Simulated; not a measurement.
## Match the barriers

Saddle point of CH$_{5}$GaOS, closed shell (CH₅GaOS ([CH3][O][GaH][SH]) → CH₄O ([CH3][OH]) + GaHS ([S][GaH]) (still joined by a long Ga–O bond); bonds formed: O2–H5; bonds broken: S4–H5; bonds weakened to dative contacts: Ga1–O2), PBE0-D4/def2-TZVP structure:

```
9
angstrom
Ga -0.7425 -0.2112 1.5753
O 0.5375 0.0400 0.1493
C 0.4423 -0.2586 -1.2281
S -0.5431 1.8732 1.8532
H 0.3183 1.2111 0.6095
H -1.2878 -1.6293 1.8341
H 1.3681 0.0375 -1.7260
H -0.3951 0.2709 -1.6965
H 0.3023 -1.3336 -1.3707
```

Computed with an electronic-structure code (basis: def2-TZVPP, with def2-QZVPP for the basis limit); correlated methods freeze the cores. Filled d shells of the heavier atoms are correlated. The def2 sets are not built for correlating such inner shells, so the correlated values are less sure here. Extrapolation: Hartree–Fock as exp(−7.88 √X), correlation as X^−2.97. Four methods, as single points on the PBE0-D4 structures, gave these electronic barriers from the start structure: 70.5, 102.8, 117.2, 166.7 kJ/mol.

(1) The methods were, in alphabetical order, CCSD(T), HF, PBE0-D4, SPW92. Which gave which? (Judge from chemistry; the calculation decides.)

The T1 diagnostic stays at or below 0.016.

## Answers

(1) By the calculation: SPW92 70.5; PBE0-D4 102.8; CCSD(T) 117.2; HF 166.7 kJ/mol. For comparison, CCSD(T) at an estimated basis limit (MP2 extrapolated from triple and quadruple zeta, plus CCSD(T) − MP2 in triple zeta) gives 114.9 kJ/mol.

Labels in which every atom is bracketed show which atoms are joined, not bond orders.

For scale, one of the runs: CCSD(T)/def2-TZVPP, 222 basis functions, launched by `dft run in.yaml --threads 4 --pin off --events-out ev --progress --plain --max-ram 9574MiB`. Time: 2.3 min of wall clock on 4 CPU threads of an Intel Xeon; the host was shared. Peak host memory: 3.4 GiB.
